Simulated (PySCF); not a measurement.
Ga2(mu-F)2(H)4 (F2Ga2H4), SMILES [F][GaH2].[F][GaH2] (of the two monomers; the molecule is their bridged dimer), neutral, multiplicity 1. Coordinates come from a B3LYP-D3(BJ)/def2-SVP optimisation. The isomer is the one that the SMILES or the coordinates give; other isomers of the formula were not compared.

All values below come from B3LYP-D3(BJ)/def2-SVP (PySCF).

Harmonic wavenumbers (cm⁻¹): 87, 222, 326, 401, 406, 434, 456, 480, 482, 541, 677, 696, 718, 736, 2009, 2014, 2026, 2029. Rotational constants (GHz): 7.555, 1.469, 1.282; symmetry number 4.

**Question.** Work out the zero-point energy and the ideal-gas rigid-rotor harmonic-oscillator thermochemistry at 298.15 K and 1 atm.

**Answer.** ZPE = ½ Σ hcν = ½ × 14740 cm⁻¹ = 88.16 kJ/mol. H − E(el) = 108.43 kJ/mol. Entropy in J/(mol K): translation 173.61, rotation 103.60, vibration 57.12, total 334.33. G − E(el) = 8.75 kJ/mol. Cp = 109.05 J/(mol K). Modes under 150 cm⁻¹ make the vibrational entropy uncertain.
